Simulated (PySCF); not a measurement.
# Dipole moment and polarisability of `Cc1cnpc(C)c1`

Species: C₆H₈NP.
Cartesian coordinates in Å at the PBE0-D3(BJ)/def2-SVP level; atoms count from 1:
```
atom  x, y, z in Å
C1    -2.393   -0.978    0.156
C2    -1.279    0.019    0.031
C3    -1.575    1.359   -0.292
N4    -0.705    2.340   -0.396
P5     0.925    2.193   -0.179
C6     1.146    0.501    0.190
C7     2.531   -0.028    0.432
C8     0.046   -0.361    0.253
H9    -2.048   -1.999   -0.059
H10   -2.808   -0.978    1.178
H11   -3.221   -0.742   -0.529
H12   -2.631    1.616   -0.476
H13    3.275    0.781    0.467
H14    2.586   -0.582    1.382
H15    2.832   -0.722   -0.370
H16    0.234   -1.416    0.494
```

Level: PBE0/def2-SVPD (PySCF), static field, nuclei fixed, core orbitals frozen in the response. The polarisability tensor in these axes (au):

```
x   130.00   9.27   4.39
y     9.27 112.11  -9.13
z     4.39  -9.13  67.68
```

Question: Diagonalise the tensor; give its mean and Δα, where Δα² is half the sum of the squared differences of the eigenvalues.

Answer: Principal values 65.29, 110.57 and 133.94 au; mean 103.26 au = 15.30 Å³ = 17.03 × 10⁻⁴⁰ C²·m²/J; Δα = 60.46 au (59 % of the mean).

Question: What is the dipole moment, and where does it point?

Answer: (-0.22, -3.47, 0.73) D, 3.55 D in size, pointing from the negative to the positive side. Measured along this direction, the outermost atoms are N4 and P5 at the negative end and H9 at the positive end.

Question: Molar refractivity from α?

Answer: Lorentz–Lorenz: R = (4π/3)N_A α = 2.5225 cm³/(mol·Å³) × 15.30 Å³ = 38.6 cm³/mol, in the limit of long wavelengths.

Question: Sum over states: ᾱ = Σ f/ω², ω in Eh. What share falls to these 6 lowest TDDFT singlets (eV, f)? 3.78, 0.0043; 4.35, 0.0002; 4.59, 0.0950; 5.06, 0.0180; 5.10, 0.1216; 5.57, 0.0061.

Answer: They add up to 7.70 au, 7.5 % of the 103.26 au; the largest single term is 3.46 au, from the state at 5.10 eV. Terms in order: 0.23, 0.01, 3.34, 0.52, 3.46, 0.15 au. Higher excitations give the rest. The strengths listed sum to 0.245.

Question: Traceless (Buckingham) quadrupole moment about the centre of nuclear charge: eigenvalues?

Answer: -5.81, -2.06, 7.88 D·Å. The values depend on the origin, since the dipole doesn't vanish. The electronic extent ⟨r²⟩ about the same centre is 1161 bohr², a root-mean-square distance of 2.22 Å for the 66 electrons.

Question: What depolarisation ratio follows for Rayleigh scattering of linearly polarised light, taking the static tensor?

Answer: ρ = 3Δα²/(45ᾱ² + 4Δα²) = 10964.6/(479853 + 14619.4) = 0.0222.

Geometry: PBE0-D3(BJ)/def2-SVP; no solvent, vibrations or thermal averaging.

The TDDFT PBE0/def2-SVPD run behind this (16 atoms in its input) took 44 s (wall time) on one thread of Arm Neoverse V2, with a peak memory of 1 GiB. The host was shared with other jobs.
